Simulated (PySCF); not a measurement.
**Core-level binding energies of (H2Al-mu-Me)2**

(H2Al-mu-Me)2, C₂H₁₀Al₂.
Bonds: Al1–C4, Al1–C8, C4–Al5, Al5–C8. Hydrogens: H2, H3 on Al1; H9, H10, H11 on C4; H6, H7 on Al5; H12, H13, H14 on C8.

Level of theory: delta-SCF UKS SCAN, pcX-2 on the ionised atom, pcseg-1 elsewhere, spin-free X2C in PySCF 2.14.0. Vertical ΔSCF values, vacuum level as zero.

Problem. Give the core binding energies atom by atom.

Solution. 
| atom(s) | bonded to | level | binding energy (eV) | count |
| --- | --- | --- | --- | --- |
| C4/C8 | 3 H and 2 Al | C 1s | 290.69 | 2 |
| Al1/Al5 | 2 C and 2 H | Al 1s | 1566.53 | 2 |

Problem. Which photon energy gives electrons from Al 1s of Al1/Al5 a kinetic energy of 100 eV, and what is their de Broglie wavelength?

Solution. hν = 1566.53 + 100 = 1666.53 eV, recoil neglected; λ = 12.264 Å/√(E/eV) = 1.23 Å.

Problem. What is the longest wavelength that can ionise Al 1s of Al1/Al5 vertically?

Solution. λ = hc/E = 12398.42 eV Å / 1566.53 eV = 7.915 Å.

Atoms equivalent by their bonding share one computed value, that of the first of them. Geometry: PBE0-D3(BJ)/def2-SVP; no solvent, vibrations or thermal averaging.

The run took 17 s wall on Arm Neoverse V1, one thread, shared host with 32 logical CPUs at a one-minute load of 18, and the process peaked at 0.46 GiB of memory.
